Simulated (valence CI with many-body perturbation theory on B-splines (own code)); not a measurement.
## Level structure of Fr²⁴⁺

Calculated by configuration interaction combined with many-body perturbation theory (CI+MBPT): three valence electrons over a frozen Dirac-Fock core [Kr] 4d10 4f14, a basis of 11 s, 11 p, 9 d, 7 f, 5 g, 2 h, 1 i functions for each j, with the one-electron correlation potential Σ1 (screened to all orders), the two-electron term Σ2, the three-electron term Σ3, Breit, model QED; selected single and double excitations, second order for the rest (own B-spline code, finite nucleus).

No measured levels were compared; by estimate levels hold to about 250 cm⁻¹ or 0.2 % of their energy and the worst to 1 %, as in measured heavy ions of charge 2 to 7. The list stops below the first excitations out of the core.

Levels 1 to 6 of 6, with energies above the lowest level, (5s^2 5p1/2) J=1/2. "Leading %" is the weight of the configuration and term that name the level; weights of strongly mixed levels are sums over their largest components and can fall short. In the jj column 3d3/2^4 stands for four electrons in 3d with j = 3/2.

| No. | Configuration | Term | J | E (eV) | Leading % | g | Second component | Leading jj |
| --- | --- | --- | --- | --- | --- | --- | --- | --- |
| 1 | 5s2 5p | 2P° | 1/2 | 0.00 | 100 | 0.663 |  | 5s^2 5p1/2 (100 %) |
| 2 | 5s2 5p | 2P° | 3/2 | 47.59 | 99 | 1.332 |  | 5s^2 5p3/2 (99 %) |
| 3 | 5s 5p2 | 4P | 1/2 | 56.26 | 58 | 2.207 | 28 % 5s 5p2 2S | 5s 5p1/2^2 (98 %) |
| 4 | 5s 5p2 | 4P | 3/2 | 96.93 | 91 | 1.662 | 7 % 5s 5p2 2D | 5s 5p1/2 5p3/2 (99 %) |
| 5 | 5s 5p2 | 2D | 5/2 | 101.46 | 57 | 1.365 | 42 % 5s 5p2 4P | 5s 5p1/2 5p3/2 (98 %) |
| 6 | 5s 5p2 | 2D | 3/2 | 107.51 | 65 | 0.981 | 30 % 5s 5p2 2P | 5s 5p1/2 5p3/2 (96 %) |

The ionisation energy to 5s2 1S_0 of the next ion comes out as 707.63 eV (NIST: 720 ± 40 eV (theoretical)). All 6 levels together are meant to be complete up to 108.48 eV.

Timing: the calculation behind this took 1.7 min of wall time on one thread of Arm Neoverse V1. The host was shared, so the time is rough.
